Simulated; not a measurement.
Molecular dynamics of CHAlFN

Input file:

```yaml
crystal:
  periodic: [false, false, false]
  atoms:
    - { symbol: "N", position_ang: [2.002326, -1.004617, 0.854805] }
    - { symbol: C, position_ang: [1.052037, -0.532602, 0.441849] }
    - { symbol: Al, position_ang: [-0.579686, 0.288378, -0.217969] }
    - { symbol: F, position_ang: [-0.871008, 0.1077, -1.824459] }
    - { symbol: H, position_ang: [-1.55377, 1.067541, 0.704374] }
magnetization:
  spin_polarized: true
basis:
  gaussian: { orbitals: def2-SVP }
hamiltonian:
  xc: hf
md:
  timestep: 0.5
  n_steps: 150
  ensemble: nvt_langevin
  temperature: 500.0
  initial_velocities: maxwell_boltzmann
  seed: 856499
  friction: 0.05
```

Launched with:

```bash
$ dft run input.yaml --threads 1 --pin off --max-ram 2048MiB --backend cpu --events-out ev --progress --plain --runs-dir out
```

It starts from a relaxed structure.

Output, in part (one step line in 2, the closing report, with atoms numbered from 0):

```
md step     0: t =     0.00 fs  T =   400.0 K  F+E_penalty+E_count = -11812.58831261 eV  E_kin = 0.258520 eV  (57 SCF iters)
md step     2: t =     1.00 fs  T =   355.4 K  F+E_penalty+E_count = -11812.57613851 eV  E_kin = 0.229722 eV  (32 SCF iters)
md step     4: t =     2.00 fs  T =   323.2 K  F+E_penalty+E_count = -11812.54057079 eV  E_kin = 0.208913 eV  (32 SCF iters)
md step     6: t =     3.00 fs  T =   253.2 K  F+E_penalty+E_count = -11812.50607160 eV  E_kin = 0.163648 eV  (32 SCF iters)
md step     8: t =     4.00 fs  T =   176.3 K  F+E_penalty+E_count = -11812.48550294 eV  E_kin = 0.113970 eV  (32 SCF iters)
md step    10: t =     5.00 fs  T =   247.8 K  F+E_penalty+E_count = -11812.49799497 eV  E_kin = 0.160137 eV  (33 SCF iters)
md step    12: t =     6.00 fs  T =   434.4 K  F+E_penalty+E_count = -11812.52049032 eV  E_kin = 0.280761 eV  (33 SCF iters)
md step    14: t =     7.00 fs  T =   455.9 K  F+E_penalty+E_count = -11812.52061855 eV  E_kin = 0.294631 eV  (34 SCF iters)
md step    16: t =     8.00 fs  T =   423.4 K  F+E_penalty+E_count = -11812.49166241 eV  E_kin = 0.273659 eV  (37 SCF iters)
md step    18: t =     9.00 fs  T =   351.2 K  F+E_penalty+E_count = -11812.44159471 eV  E_kin = 0.227003 eV  (39 SCF iters)
md step    20: t =    10.00 fs  T =   200.9 K  F+E_penalty+E_count = -11812.43159486 eV  E_kin = 0.129810 eV  (37 SCF iters)
md step    22: t =    11.00 fs  T =   239.8 K  F+E_penalty+E_count = -11812.46068988 eV  E_kin = 0.154969 eV  (37 SCF iters)
md step    24: t =    12.00 fs  T =   345.9 K  F+E_penalty+E_count = -11812.49694575 eV  E_kin = 0.223549 eV  (33 SCF iters)
md step    26: t =    13.00 fs  T =   445.7 K  F+E_penalty+E_count = -11812.49549287 eV  E_kin = 0.288067 eV  (33 SCF iters)
md step    28: t =    14.00 fs  T =   308.0 K  F+E_penalty+E_count = -11812.44527459 eV  E_kin = 0.199033 eV  (33 SCF iters)
md step    30: t =    15.00 fs  T =   400.0 K  F+E_penalty+E_count = -11812.38717641 eV  E_kin = 0.258489 eV  (31 SCF iters)
md step    32: t =    16.00 fs  T =   484.7 K  F+E_penalty+E_count = -11812.40236232 eV  E_kin = 0.313257 eV  (30 SCF iters)
md step    34: t =    17.00 fs  T =   454.1 K  F+E_penalty+E_count = -11812.47553497 eV  E_kin = 0.293490 eV  (30 SCF iters)
md step    36: t =    18.00 fs  T =   445.7 K  F+E_penalty+E_count = -11812.52327277 eV  E_kin = 0.288045 eV  (32 SCF iters)
md step    38: t =    19.00 fs  T =   538.5 K  F+E_penalty+E_count = -11812.52572031 eV  E_kin = 0.348054 eV  (34 SCF iters)
md step    40: t =    20.00 fs  T =   546.1 K  F+E_penalty+E_count = -11812.48455300 eV  E_kin = 0.352975 eV  (34 SCF iters)
md step    42: t =    21.00 fs  T =   462.1 K  F+E_penalty+E_count = -11812.41299624 eV  E_kin = 0.298642 eV  (38 SCF iters)
md step    44: t =    22.00 fs  T =   330.8 K  F+E_penalty+E_count = -11812.36593774 eV  E_kin = 0.213809 eV  (133 SCF iters)
md step    46: t =    23.00 fs  T =   404.2 K  F+E_penalty+E_count = -11812.37581642 eV  E_kin = 0.261210 eV  (94 SCF iters)
md step    48: t =    24.00 fs  T =   459.8 K  F+E_penalty+E_count = -11812.41291073 eV  E_kin = 0.297192 eV  (38 SCF iters)
md step    50: t =    25.00 fs  T =   562.2 K  F+E_penalty+E_count = -11812.44680388 eV  E_kin = 0.363321 eV  (34 SCF iters)
md step    52: t =    26.00 fs  T =   541.7 K  F+E_penalty+E_count = -11812.43111757 eV  E_kin = 0.350104 eV  (34 SCF iters)
md step    54: t =    27.00 fs  T =   351.4 K  F+E_penalty+E_count = -11812.38645432 eV  E_kin = 0.227133 eV  (33 SCF iters)
md step    56: t =    28.00 fs  T =   291.1 K  F+E_penalty+E_count = -11812.33095179 eV  E_kin = 0.188138 eV  (32 SCF iters)
md step    58: t =    29.00 fs  T =   144.2 K  F+E_penalty+E_count = -11812.31014401 eV  E_kin = 0.093228 eV  (31 SCF iters)
md step    60: t =    30.00 fs  T =   253.4 K  F+E_penalty+E_count = -11812.35059862 eV  E_kin = 0.163789 eV  (32 SCF iters)
md step    62: t =    31.00 fs  T =   411.2 K  F+E_penalty+E_count = -11812.40794729 eV  E_kin = 0.265731 eV  (32 SCF iters)
md step    64: t =    32.00 fs  T =   378.8 K  F+E_penalty+E_count = -11812.42417180 eV  E_kin = 0.244848 eV  (33 SCF iters)
md step    66: t =    33.00 fs  T =   314.5 K  F+E_penalty+E_count = -11812.40166886 eV  E_kin = 0.203258 eV  (36 SCF iters)
md step    68: t =    34.00 fs  T =   313.5 K  F+E_penalty+E_count = -11812.35995485 eV  E_kin = 0.202640 eV  (38 SCF iters)
md step    70: t =    35.00 fs  T =   231.8 K  F+E_penalty+E_count = -11812.33883151 eV  E_kin = 0.149796 eV  (42 SCF iters)
md step    72: t =    36.00 fs  T =   237.0 K  F+E_penalty+E_count = -11812.35236651 eV  E_kin = 0.153151 eV  (54 SCF iters)
md step    74: t =    37.00 fs  T =   332.4 K  F+E_penalty+E_count = -11812.39465993 eV  E_kin = 0.214831 eV  (88 SCF iters)
md step    76: t =    38.00 fs  T =   521.2 K  F+E_penalty+E_count = -11812.45344096 eV  E_kin = 0.336834 eV  (40 SCF iters)
md step    78: t =    39.00 fs  T =   499.5 K  F+E_penalty+E_count = -11812.51442504 eV  E_kin = 0.322834 eV  (34 SCF iters)
md step    80: t =    40.00 fs  T =   458.8 K  F+E_penalty+E_count = -11812.53719852 eV  E_kin = 0.296528 eV  (34 SCF iters)
md step    82: t =    41.00 fs  T =   457.4 K  F+E_penalty+E_count = -11812.51955284 eV  E_kin = 0.295637 eV  (33 SCF iters)
md step    84: t =    42.00 fs  T =   373.7 K  F+E_penalty+E_count = -11812.47444765 eV  E_kin = 0.241549 eV  (33 SCF iters)
md step    86: t =    43.00 fs  T =   317.2 K  F+E_penalty+E_count = -11812.43956084 eV  E_kin = 0.205014 eV  (32 SCF iters)
md step    88: t =    44.00 fs  T =   268.7 K  F+E_penalty+E_count = -11812.45221289 eV  E_kin = 0.173679 eV  (32 SCF iters)
md step    90: t =    45.00 fs  T =   568.3 K  F+E_penalty+E_count = -11812.51125328 eV  E_kin = 0.367276 eV  (32 SCF iters)
md step    92: t =    46.00 fs  T =   617.2 K  F+E_penalty+E_count = -11812.54271612 eV  E_kin = 0.398883 eV  (32 SCF iters)
md step    94: t =    47.00 fs  T =   482.5 K  F+E_penalty+E_count = -11812.52914101 eV  E_kin = 0.311867 eV  (33 SCF iters)
md step    96: t =    48.00 fs  T =   434.2 K  F+E_penalty+E_count = -11812.49910638 eV  E_kin = 0.280605 eV  (35 SCF iters)
md step    98: t =    49.00 fs  T =   381.1 K  F+E_penalty+E_count = -11812.47770261 eV  E_kin = 0.246279 eV  (33 SCF iters)
md step   100: t =    50.00 fs  T =   435.5 K  F+E_penalty+E_count = -11812.47047785 eV  E_kin = 0.281451 eV  (34 SCF iters)
md step   102: t =    51.00 fs  T =   323.4 K  F+E_penalty+E_count = -11812.45757421 eV  E_kin = 0.209018 eV  (33 SCF iters)
md step   104: t =    52.00 fs  T =   396.9 K  F+E_penalty+E_count = -11812.44509994 eV  E_kin = 0.256544 eV  (33 SCF iters)
md step   106: t =    53.00 fs  T =   410.5 K  F+E_penalty+E_count = -11812.43757047 eV  E_kin = 0.265274 eV  (32 SCF iters)
md step   108: t =    54.00 fs  T =   321.2 K  F+E_penalty+E_count = -11812.43017253 eV  E_kin = 0.207600 eV  (32 SCF iters)
md step   110: t =    55.00 fs  T =   353.4 K  F+E_penalty+E_count = -11812.43024160 eV  E_kin = 0.228429 eV  (32 SCF iters)
md step   112: t =    56.00 fs  T =   372.4 K  F+E_penalty+E_count = -11812.43908500 eV  E_kin = 0.240652 eV  (34 SCF iters)
md step   114: t =    57.00 fs  T =   474.8 K  F+E_penalty+E_count = -11812.44956224 eV  E_kin = 0.306832 eV  (32 SCF iters)
md step   116: t =    58.00 fs  T =   588.8 K  F+E_penalty+E_count = -11812.46074275 eV  E_kin = 0.380570 eV  (33 SCF iters)
md step   118: t =    59.00 fs  T =   529.9 K  F+E_penalty+E_count = -11812.46399051 eV  E_kin = 0.342453 eV  (33 SCF iters)
md step   120: t =    60.00 fs  T =   582.9 K  F+E_penalty+E_count = -11812.47322653 eV  E_kin = 0.376700 eV  (33 SCF iters)
md step   122: t =    61.00 fs  T =   525.8 K  F+E_penalty+E_count = -11812.48195421 eV  E_kin = 0.339799 eV  (33 SCF iters)
md step   124: t =    62.00 fs  T =   648.8 K  F+E_penalty+E_count = -11812.49023430 eV  E_kin = 0.419299 eV  (33 SCF iters)
md step   126: t =    63.00 fs  T =   664.4 K  F+E_penalty+E_count = -11812.49730677 eV  E_kin = 0.429411 eV  (32 SCF iters)
md step   128: t =    64.00 fs  T =   865.9 K  F+E_penalty+E_count = -11812.50235224 eV  E_kin = 0.559630 eV  (33 SCF iters)
md step   130: t =    65.00 fs  T =   656.1 K  F+E_penalty+E_count = -11812.49632221 eV  E_kin = 0.424066 eV  (34 SCF iters)
md step   132: t =    66.00 fs  T =   554.4 K  F+E_penalty+E_count = -11812.47921979 eV  E_kin = 0.358331 eV  (32 SCF iters)
md step   134: t =    67.00 fs  T =   427.1 K  F+E_penalty+E_count = -11812.46331046 eV  E_kin = 0.276025 eV  (33 SCF iters)
md step   136: t =    68.00 fs  T =   398.4 K  F+E_penalty+E_count = -11812.45595157 eV  E_kin = 0.257499 eV  (34 SCF iters)
md step   138: t =    69.00 fs  T =   495.5 K  F+E_penalty+E_count = -11812.45313409 eV  E_kin = 0.320243 eV  (34 SCF iters)
md step   140: t =    70.00 fs  T =   455.4 K  F+E_penalty+E_count = -11812.44852008 eV  E_kin = 0.294313 eV  (34 SCF iters)
md step   142: t =    71.00 fs  T =   491.9 K  F+E_penalty+E_count = -11812.45320898 eV  E_kin = 0.317888 eV  (33 SCF iters)
md step   144: t =    72.00 fs  T =   565.3 K  F+E_penalty+E_count = -11812.46225373 eV  E_kin = 0.365352 eV  (34 SCF iters)
md step   146: t =    73.00 fs  T =   504.0 K  F+E_penalty+E_count = -11812.46481069 eV  E_kin = 0.325732 eV  (34 SCF iters)
md step   148: t =    74.00 fs  T =   519.2 K  F+E_penalty+E_count = -11812.46146267 eV  E_kin = 0.335567 eV  (34 SCF iters)
md step   150: t =    75.00 fs  T =   563.7 K  F+E_penalty+E_count = -11812.46514053 eV  E_kin = 0.364343 eV  (58 SCF iters)
Total energy: -11812.46514053 eV, -434.1000871379 hartree
Atom 0 at     2.054443    -0.814659     0.736502 Å, force     0.973634    -0.427918     0.268731 eV/Å
Atom 1 at     1.194315    -0.332487     0.179670 Å, force    -1.820737     0.872868    -0.233611 eV/Å
Atom 2 at    -0.618267     0.392022    -0.262282 Å, force     1.038717    -1.178670    -0.903848 eV/Å
Atom 3 at    -1.138693    -0.036386    -1.777751 Å, force     0.118731     0.297747     0.433232 eV/Å
Atom 4 at    -1.525821     1.054480     0.748648 Å, force    -0.310346     0.435973     0.435496 eV/Å
Dipole moment:    -0.513611     0.480874     0.063445 e Å
```

The run went to its last step. A run of 0.075 ps of so small a system gives no equilibrium averages.

The same pairs are bonded in the first frame and the last. Pairs count as bonded within 1.25 times the sum of covalent radii (0.12 Å more for H–H).

Last frame:

```xyz
5
Properties=species:S:1:pos:R:3
N 2.054 -0.815 0.737
C 1.194 -0.333 0.180
Al -0.618 0.392 -0.262
F -1.139 -0.036 -1.778
H -1.526 1.054 0.749
```

Run time: 100 s on 1 thread of Arm Neoverse V2, with other jobs on the host, peak memory 0.23 GiB.
